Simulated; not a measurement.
Reactions of `[F][Al]([Cl])[Cl]`.

Program: an electronic-structure code. Geometries: PBE0-D4/def2-TZVP. ΔE: electronic, gas phase. CCSD(T)/CBS is the MP2 limit (def2-TZVPP, def2-QZVPP) plus CCSD(T) − MP2 in def2-TZVPP, frozen cores. Small cases extrapolate CCSD(T) itself. Functionals use def2-TZVPP. Open shells (•) are unrestricted, without spin–orbit coupling. Spin–orbit coupling would lower the free atoms: a little for F. Bonds to Li, Zn are less sure, by a few kJ/mol each and by 10 to 20 or more in all where they break to atoms, as the def2 sets lack core-valence functions. Scalar relativity is left out up to krypton. One conformer a species, not always the lowest.

```csv
reaction,r2SCAN-D4 (eV)
`[F][Al]([Cl])[Cl]` + `C[S][Zn][F]` → `C[S][Al]([F])[Cl]` + `[F][Zn][Cl]`,0.09
`[F][Al]([Cl])[Cl]` + `O[Si](O)(O)O` → `O[Si](O)(O)[O][Al]([F])[Cl]` + HCl,0.02
`[F][Al]([Cl])[Cl]` + `BO` → `B[O][Al]([Cl])[Cl]` + H–F,0.52
`[F][Al]([Cl])[Cl]` + H–F → `[F][Al]([F])[Cl]` + HCl,-0.21
`[F][Al]([Cl])[Cl]` + NH₃ → `[NH2][Al]([F])[Cl]` + HCl,0.64
`[F][Al]([Cl])[Cl]` + CH₄ → `[CH3][Al]([Cl])[Cl]` + H–F,1.81
`[F][Al]([Cl])[Cl]` + CH₃OH → `C[O][Al]([F])[Cl]` + HCl,0.25
`[F][Al]([Cl])[Cl]` + `O=C=[N][Al]([F])[Cl]` → `O=C=[N][Al]([Cl])[Cl]` + `[F][Al]([F])[Cl]`,0.01
`[F][Al]([Cl])[Cl]` + `[Li][SH]` → `[F][Al]([SH])[Cl]` + `[Li][Cl]`,-0.46
`[F][Al]([Cl])[Cl]` → `[Cl][Al][Cl]`• + F•,6.58
```

(1) Give the CCSD(T)/CBS values in the same order. (Estimate.)

Largest T1 diagnostic: 0.016, for `[F][Zn][Cl]`.

Extrapolated directly: `[F][Al]([Cl])[Cl]` + H–F → `[F][Al]([F])[Cl]` + HCl.

## Answers

(1) The calculation gave: 0.04, -0.02, 0.47, -0.20, 0.62, 1.76, 0.24, 0.00, -0.43, 6.84 eV.

Wall-clock times of runs on species here (2 to 11 atoms): PBE0-D4/def2-TZVPP single point (23 runs), 0.15 to 15 s each on 2 to 4 threads; PBE0-D4/def2-TZVP vibrational analysis (23 runs), 1.2 s to 4.1 min each on 2 to 4 threads, plus one NVIDIA H100 GPU for one of the runs. They ran on various AMD EPYC, Arm Neoverse and Intel Xeon processors (where recorded). Some hosts and some GPUs were shared, so the times are rough. The program was a development build.
